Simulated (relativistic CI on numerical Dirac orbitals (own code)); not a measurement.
Fr XLI: q coefficients and field-shift factors

These numbers are calculated, not measured: Dirac-Coulomb-Breit CI, KLI orbitals optimised for each configuration, derivatives by finite differences, unscaled Slater integrals, QED left out (own radial code, finite nucleus).

Configuration list (outside the closed core [Ar] 3d10): 4s²4p⁶4d¹⁰4f, 4s²4p⁶4d⁹4f², 4s²4p⁶4d¹⁰5s, 4s²4p⁵4d¹⁰4f², 4s²4p⁶4d¹⁰5p, 4s4p⁶4d¹⁰4f², 4s²4p⁶4d¹⁰5d, 4s²4p⁶4d⁹4f5s. Levels of other configurations are missing.

With x = (α/α₀)² − 1 an excitation energy changes as ω = ω₀ + qx; K = 2q/ω₀ is the relative enhancement. Terms are leading LS components, so labels can repeat. The field-shift factor is F = δν/δ⟨r²⟩ for the transition from the lowest level.

Lowest level 4s²4p⁶4d¹⁰4f ²F°5/2.

| Level | ω₀ (cm⁻¹) | q (cm⁻¹) | K | F (GHz/fm²) |
| --- | --- | --- | --- | --- |
| 4s²4p⁶4d¹⁰4f ²F°7/2 | 87065 | 81890 | 1.88 | 6.28 |
| 4s²4p⁶4d⁹4f² ⁴F3/2 | 2076392 | 21170 | 0.0204 | 57.5 |
| 4s²4p⁶4d⁹4f² ⁴F5/2 | 2080174 | 14960 | 0.0144 | 57.6 |
| 4s²4p⁶4d⁹4f² ⁴G7/2 | 2104276 | 17100 | 0.0162 | 58.1 |
| 4s²4p⁶4d⁹4f² ²K13/2 | 2124968 | 7333 | 0.0069 | 58 |
| 4s²4p⁶4d⁹4f² ⁴H9/2 | 2136274 | 13240 | 0.0124 | 58 |
| 4s²4p⁶4d⁹4f² ⁴G5/2 | 2140591 | 18630 | 0.0174 | 58.9 |
| 4s²4p⁶4d⁹4f² ⁴I11/2 | 2151483 | 10040 | 0.00933 | 58.4 |
| 4s²4p⁶4d⁹4f² ⁴F7/2 | 2160959 | 88960 | 0.0823 | 63.4 |
| 4s²4p⁶4d⁹4f² ⁴D3/2 | 2163212 | 27700 | 0.0256 | 59.4 |
| 4s²4p⁶4d⁹4f² ⁴G7/2 | 2170888 | 20890 | 0.0192 | 59.4 |
| 4s²4p⁶4d⁹4f² ⁴F9/2 | 2179401 | 95990 | 0.0881 | 64.1 |
| 4s²4p⁶4d⁹4f² ⁴P1/2 | 2181506 | 27850 | 0.0255 | 58.7 |
| 4s²4p⁶4d⁹4f² ⁴F5/2 | 2187651 | 94560 | 0.0864 | 63.9 |
| 4s²4p⁶4d⁹4f² ⁴K15/2 | 2189012 | 86990 | 0.0795 | 63.9 |
| 4s²4p⁶4d⁹4f² ⁴H9/2 | 2197409 | 19710 | 0.0179 | 59.7 |
| 4s²4p⁶4d⁹4f² ⁴D7/2 | 2202882 | 94180 | 0.0855 | 64.4 |
| 4s²4p⁶4d⁹4f² ⁴H11/2 | 2202996 | 90580 | 0.0822 | 63.7 |
| 4s²4p⁶4d⁹4f² ⁴H13/2 | 2213638 | 89360 | 0.0807 | 63.9 |
| 4s²4p⁶4d⁹4f² ⁴K17/2 | 2222858 | 102300 | 0.0921 | 65.5 |
| 4s²4p⁶4d⁹4f² ⁴D5/2 | 2222882 | 94750 | 0.0852 | 64.6 |
| 4s²4p⁶4d⁹4f² ²H9/2 | 2226257 | 90170 | 0.081 | 64.5 |
| 4s²4p⁶4d⁹4f² ⁴I13/2 | 2235944 | 87640 | 0.0784 | 64.4 |

At this charge energies of transitions that change n are usually good to better than 1 %, and those within a shell (Δn = 0) to a few per cent.
